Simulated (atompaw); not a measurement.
# Plane-wave convergence, PAW (atompaw) potential for scandium

Sc (Z = 21), PAW, made with atompaw 4.2.0.5 (LDA (PW92), scalar-relativistic). Core [Ne], reference 3s2 3p6 3d2 4s1 4p0. Waves: 3s (bound); 4s (bound); 3p (bound); 4p (bound, empty); 3d (bound); 3d channel at 0.7 Ry. Local part: troulliermartins scheme with l = 3 at 0 Ry, radius 2.60 bohr. Core correction: smooth core density matched at 2.05 bohr. Augmentation charge: gaussian compensation charge, radius 1.90 bohr; PAW radius 2.65 bohr; waves and projectors: bloechl.

The pseudo-atom Hamiltonian at the reference potential is diagonalised in spherical Bessel functions j_l(qr) that vanish at 20 bohr, with q² up to the cutoff. All-electron valence levels (Ry): 3s -3.8054, 4s -0.2703, 3p -2.2621, 4p -0.0911, 3d -0.1106.

How do the lowest levels (Ry) of each channel move with the cutoff, and are there ghosts?

```csv
cutoff (Ry),s #1,s #2,s #3,p #1,p #2,d #1,f #1,f #2,Σ f·Δε (mRy)
8,-3.7532,-0.2536,0.0024,-2.0722,-0.0680,-0.0166,0.0948,0.2109,1449.1
10,-3.7882,-0.2626,0.0008,-2.1631,-0.0746,-0.0486,0.0948,0.2109,760.3
12,-3.8011,-0.2675,0.0000,-2.2155,-0.0803,-0.0766,0.0948,0.2109,359.2
15,-3.8046,-0.2695,-0.0004,-2.2508,-0.0867,-0.0948,0.0948,0.2109,102.2
18,-3.8052,-0.2702,-0.0005,-2.2587,-0.0891,-0.1070,0.0948,0.2109,28.3
21,-3.8052,-0.2702,-0.0005,-2.2613,-0.0904,-0.1095,0.0948,0.2109,7.3
25,-3.8053,-0.2702,-0.0005,-2.2621,-0.0910,-0.1104,0.0948,0.2109,1.1
30,-3.8054,-0.2703,-0.0005,-2.2621,-0.0911,-0.1106,0.0948,0.2109,0.3
35,-3.8054,-0.2703,-0.0005,-2.2621,-0.0911,-0.1106,0.0948,0.2109,0.1
40,-3.8054,-0.2703,-0.0005,-2.2621,-0.0911,-0.1106,0.0948,0.2109,0.1
400,-3.8054,-0.2703,-0.0005,-2.2621,-0.0911,-0.1106,0.0948,0.2109,0.0
```

Result: no extra level below or beside the all-electron valence levels (s, p, d, f tested); 10 mRy is reached at 21 Ry and 1 mRy at 30 Ry.

The atompaw run behind this needed 25 s of wall time on one thread (processor not recorded).
